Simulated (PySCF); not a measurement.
Isomers of C3H7NO2Si, mass 117.025 u with the commonest isotopes. Level of theory: CAM-B3LYP/def2-SVPD in PySCF (dipole) on a GFN2-xTB geometry, gas phase. One conformer each, none proved a minimum here; rigid rotors.

Task: Order these by dipole moment, smallest first.
A. `[CH2:1]=[N:2][SiH2:3][O:4][C:5]([CH3:6])=[O:7]` with C1–N2–Si3–O4 -136°, N2–Si3–O4–C5 -167°, Si3–O4–C5–C6 178°
B. `[CH2:1]=[N:2][C:3](=[O:4])[CH2:5][O:6][SiH3:7]` with C1–N2–C3–O4 -93°, N2–C3–C5–O6 174°, C3–C5–O6–Si7 -3°
C. `[CH2:1]=[N:2][C:3](=[CH2:4])[O:5][SiH2:6][OH:7]` with C1–N2–C3–C4 43°, N2–C3–O5–Si6 -4°, C3–O5–Si6–O7 179°, O5–Si6–O7–H 179°

Result: C (2.24 D), A (2.76 D), B (5.17 D).

Task: Order these by rotational constant B, smallest first.
A. `[CH3:1][C:2](=[O:3])[SiH2:4][NH:5][CH:6]=[O:7]` with C1–C2–Si4–N5 -179°, C2–Si4–N5–C6 179°, Si4–N5–C6–O7 0°
B. `[CH2:1]=[N:2][SiH2:3][O:4][C:5]([CH3:6])=[O:7]` with C1–N2–Si3–O4 -136°, N2–Si3–O4–C5 -167°, Si3–O4–C5–C6 178°
C. `[CH2:1]=[N:2][C:3](=[O:4])[CH2:5][O:6][SiH3:7]` with C1–N2–C3–O4 -93°, N2–C3–C5–O6 174°, C3–C5–O6–Si7 -3°
D. `[CH2:1]=[N:2][C:3](=[CH2:4])[O:5][SiH2:6][OH:7]` with C1–N2–C3–C4 43°, N2–C3–O5–Si6 -4°, C3–O5–Si6–O7 179°, O5–Si6–O7–H 179°

Result: B (1103 MHz), A (1134 MHz), C (1220 MHz), D (1308 MHz).

Task: Order these by rotational constant A, smallest first.
A. `[CH3:1][C:2](=[O:3])[SiH2:4][NH:5][CH:6]=[O:7]` with C1–C2–Si4–N5 -179°, C2–Si4–N5–C6 179°, Si4–N5–C6–O7 0°
B. `[CH2:1]=[N:2][C:3](=[CH2:4])[O:5][SiH2:6][OH:7]` with C1–N2–C3–C4 43°, N2–C3–O5–Si6 -4°, C3–O5–Si6–O7 179°, O5–Si6–O7–H 179°
C. `[CH2:1]=[N:2][SiH2:3][O:4][C:5]([CH3:6])=[O:7]` with C1–N2–Si3–O4 -136°, N2–Si3–O4–C5 -167°, Si3–O4–C5–C6 178°

Result: B (4959 MHz), A (6033 MHz), C (6311 MHz).

```tsv
SMILES	point group	Ia (u·Å²)	Ib (u·Å²)	Ic (u·Å²)	κ	μa (D)	μb (D)	μc (D)
C=NC(=C)O[SiH2]O	C1	101.92	386.43	475.19	-0.87	0.90	2.00	0.45
C=N[SiH2]OC(C)=O	C1	80.08	458.06	523.84	-0.95	2.05	1.55	0.99
CC(=O)[SiH2]NC=O	–	83.77	445.70	520.33	-0.94	2.25	0.02	0.01
C=NC(=O)CO[SiH3]	C1	79.30	414.38	473.16	-0.94	4.77	1.67	1.07
```

Run times: 4 timed runs behind this (TDDFT CAM-B3LYP/def2-SVPD; inputs of 14 atoms) took 27 to 76 s of wall time each, on one thread of various Arm Neoverse and Intel Xeon processors. The hosts were shared with other jobs, which can slow a run.
